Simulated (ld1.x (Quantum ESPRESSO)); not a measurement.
# gold TM: all-electron and pseudo phase curves

```json
{
  "Element": "gold",
  "Generator": "ld1.x (Quantum ESPRESSO) 7.5",
  "Type": "norm-conserving Troullier–Martins (Kleinman–Bylander form)",
  "Functional": "LDA (PZ)",
  "Relativity": "scalar-relativistic",
  "Frozen core": "[Kr] 4d10 4f14",
  "Valence charge": "19",
  "Reference configuration": "5s2 5p6 5d10 6s1 6p0",
  "Partial waves": "5s (bound): rc 1.65 bohr; 5p (bound): rc 1.25 bohr; 5d (bound): rc 1.65 bohr",
  "Local potential": "the d channel",
  "Core correction": "a·sin(br)/r model core inside 1.25 bohr"
}
```

Occupied shells without a wave of their own: 6s. They enter only through the test configuration that unscreens the potential, and ld1.x also counts them in the model core charge.

The phase is arctan(r·u′/u) with u = r·R(r), unwrapped; energies in Ry, scanned from -10 to 5 Ry. A pole is an energy at which the radial function vanishes at the test radius. The pseudo phase is shifted by a multiple of π to meet the all-electron one at the reference energy, and phase errors are pseudo minus all-electron; the curves can meet again beyond the range given. Levels narrower than the energy grid can be missing from the lists of poles.

Question: For each channel, where are the poles, and over which energies does the pseudopotential scatter like the atom?

Answer:

```csv
channel,radius (bohr),reference energy (Ry),"poles, all-electron","poles, pseudo",unbroken range about the reference energy with phases within 0.05 rad,phase error 1 Ry above the reference energy (rad)
s,1.80,-8.00,-7.72,-7.72,the whole range,+0.001
p,1.80,-4.41,-3.73,-3.73,below 1.5,+0.002
d,1.80,-0.52,1.52,1.50,the whole range,-0.001
```

ld1.x takes every shell without a wave as core, so the model core holds the 6s electrons as well and exchange and correlation see them twice. This cancels in the reference configuration, but the file is broken for other ones, and its errors say nothing about a proper core correction.

Phases in the p channel:

| E (Ry) | all-electron | pseudo |
| --- | --- | --- |
| -10.00 | 1.364 | 1.365 |
| -9.76 | 1.360 | 1.361 |
| -9.52 | 1.356 | 1.356 |
| -9.28 | 1.351 | 1.351 |
| -9.04 | 1.346 | 1.346 |
| -8.80 | 1.340 | 1.341 |
| -8.56 | 1.334 | 1.335 |
| -8.32 | 1.327 | 1.328 |
| -8.08 | 1.319 | 1.320 |
| -7.84 | 1.310 | 1.311 |
| -7.60 | 1.300 | 1.302 |
| -7.36 | 1.289 | 1.290 |
| -7.12 | 1.276 | 1.277 |
| -6.88 | 1.259 | 1.261 |
| -6.64 | 1.239 | 1.241 |
| -6.40 | 1.214 | 1.216 |
| -6.16 | 1.180 | 1.182 |
| -5.92 | 1.132 | 1.135 |
| -5.68 | 1.060 | 1.063 |
| -5.44 | 0.936 | 0.941 |
| -5.20 | 0.687 | 0.693 |
| -4.96 | 0.103 | 0.110 |
| -4.72 | -0.746 | -0.744 |
| -4.48 | -1.198 | -1.198 |
| -4.24 | -1.396 | -1.395 |
| -4.00 | -1.500 | -1.500 |
| -3.76 | -1.565 | -1.564 |
| -3.52 | -1.609 | -1.608 |
| -3.28 | -1.643 | -1.641 |
| -3.04 | -1.669 | -1.667 |
| -2.80 | -1.691 | -1.688 |
| -2.56 | -1.710 | -1.707 |
| -2.32 | -1.727 | -1.723 |
| -2.08 | -1.743 | -1.738 |
| -1.84 | -1.758 | -1.753 |
| -1.60 | -1.772 | -1.766 |
| -1.36 | -1.787 | -1.780 |
| -1.12 | -1.801 | -1.793 |
| -0.88 | -1.816 | -1.806 |
| -0.64 | -1.831 | -1.820 |
| -0.40 | -1.847 | -1.835 |
| -0.16 | -1.864 | -1.850 |
| 0.08 | -1.883 | -1.866 |
| 0.32 | -1.903 | -1.883 |
| 0.56 | -1.925 | -1.901 |
| 0.80 | -1.949 | -1.921 |
| 1.04 | -1.977 | -1.943 |
| 1.28 | -2.008 | -1.968 |
| 1.52 | -2.044 | -1.995 |
| 1.76 | -2.087 | -2.027 |
| 2.00 | -2.136 | -2.062 |
| 2.24 | -2.197 | -2.104 |
| 2.48 | -2.270 | -2.152 |
| 2.72 | -2.360 | -2.209 |
| 2.96 | -2.472 | -2.278 |
| 3.20 | -2.611 | -2.361 |
| 3.44 | -2.783 | -2.461 |
| 3.68 | -2.985 | -2.583 |
| 3.92 | -3.207 | -2.730 |
| 4.16 | -3.430 | -2.902 |
| 4.40 | -3.634 | -3.095 |
| 4.64 | -3.808 | -3.295 |
| 4.88 | -3.949 | -3.489 |

The run behind this needed 2.9 s (wall time) on one thread (processor not recorded).
